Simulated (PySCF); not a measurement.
## Gas-phase XPS of (H2Al-mu-SeMe)2, computed

(H2Al-mu-SeMe)2, C2H10Al2Se2.
Cartesian coordinates in Å at the PBE0-D3(BJ)/def2-SVP level; atoms count from 1:
```
atom  x, y, z in Å
Al1   -0.7553   -1.1891    1.5006
H2    -1.7737   -2.3545    1.8490
H3     0.2222   -0.4297    2.5045
Se4    0.6652   -1.9818   -0.3979
C5     2.0908   -0.6339   -0.2888
Al6   -1.0103   -0.6340   -1.6681
H7    -0.1884    0.4536   -2.4954
H8    -2.1138   -1.6302   -2.2204
Se9   -2.0195    0.5750    0.2706
C10   -0.7230    2.0429    0.4326
H11    3.0414   -1.1544   -0.4560
H12    2.0897   -0.1740    0.7074
H13    1.9402    0.1276   -1.0642
H14   -1.2948    2.9571    0.6331
H15   -0.0389    1.8401    1.2660
H16   -0.1663    2.1513   -0.5066
```

Level of theory: delta-SCF UKS SCAN, pcX-2 on the ionised atom, pcseg-1 elsewhere, spin-free X2C in PySCF. Each binding energy is the total energy of the core-ionised species, with the hole localised on one atom, minus that of the ground state; both are solved self-consistently, so orbital relaxation is included.

Q: List the computed XPS lines with their assignment.

A: 
```
atom(s)                       environment  level  binding energy (eV)  count
 C5/C10       carbon bonded to Se and 3 H   C 1s               291.30      2
Al1/Al6  aluminium bonded to 2 Se and 2 H  Al 1s              1566.31      2
```

Q: Which effective nuclear charge Zeff reproduces each element's mean 1s value in the hydrogen-like formula E = 13.606 eV × Zeff²?

A: C (Z = 6): mean 291.3 eV, Zeff = 4.63, Z − Zeff = 1.37; Al (Z = 13): mean 1566.3 eV, Zeff = 10.73, Z − Zeff = 2.27. Means run over the listed sites, weighted by atom count.

Atoms equivalent by their bonding share one computed value, that of the first of them. No level of selenium is listed. Isolated species at its PBE0-D3(BJ)/def2-SVP geometry (one conformer only).

Time and hardware: the PySCF run behind this (16 atoms in its input) took 38 s on one thread of Arm Neoverse V1, with a peak memory of 0.67 GiB. The host was shared, so the time is rough.
